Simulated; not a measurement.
Relaxation of CH$_{7}$NO$_{2}$Si$_{2}$ (13 atoms, charge 0, multiplicity 1), to a largest force component of 0.015 eV/Å in at most 40 steps.

The calculation used RKS PBE0-D4/6-31G.

```xyz
13
Properties=species:S:1:pos:R:3
N 0.824 -1.733 -1.477
Si 0.731 -0.517 -0.253
O 1.803 0.567 -0.862
C -0.893 0.148 0.066
O -1.921 -0.249 -0.615
Si -1.149 1.379 1.435
H 0.164 -1.364 -2.214
H 0.363 -2.512 -1.137
H 1.324 -1.155 0.974
H 2.415 0.175 -1.501
H -0.356 0.978 2.651
H -0.684 2.733 1.052
H -2.602 1.516 1.897
```

Q: Where does it end, and by what steps?

A: The run ended unconverged. The force dipped under the threshold on the way, but the program's further checks kept it going. Limits of this set-up: no polarisation functions. After 39 steps the energy has fallen by 1.527 eV; O5 moved furthest, 1.32 Å.

```csv
step,energy less start (eV),largest force component (eV/Å),accepted
0,0.0000,4.562,yes
2,-1.2285,1.633,yes
4,-1.4382,0.384,yes
6,-1.4773,1.123,yes
8,-1.5149,0.258,yes
10,-1.5181,0.063,yes
12,-1.5190,0.038,yes
14,-1.5195,0.049,yes
16,-1.5200,0.087,yes
18,-1.5205,0.147,yes
20,-1.5206,0.149,yes
22,-1.5214,0.087,yes
24,-1.5191,0.448,no
26,-1.5218,0.033,yes
28,-1.5224,0.261,yes
30,-1.5236,0.022,yes
32,-1.5243,0.233,no
34,-1.5255,0.146,yes
36,-1.5260,0.054,yes
38,-1.5264,0.016,yes
39,-1.5265,0.017,yes
```

```xyz
13
Properties=species:S:1:pos:R:3
N 0.482 -1.563 -1.792
Si 0.648 -0.928 -0.178
O 1.548 0.533 -0.006
C -1.019 -0.211 0.514
O -2.048 -0.904 0.525
Si -1.011 1.638 1.171
H -0.092 -1.130 -2.498
H 0.919 -2.422 -2.082
H 1.240 -2.040 0.640
H 2.456 0.689 -0.294
H -0.008 1.802 2.275
H -0.702 2.581 0.045
H -2.392 1.922 1.696
```

Run time: 9.1 min on 1 CPU thread of a shared host.
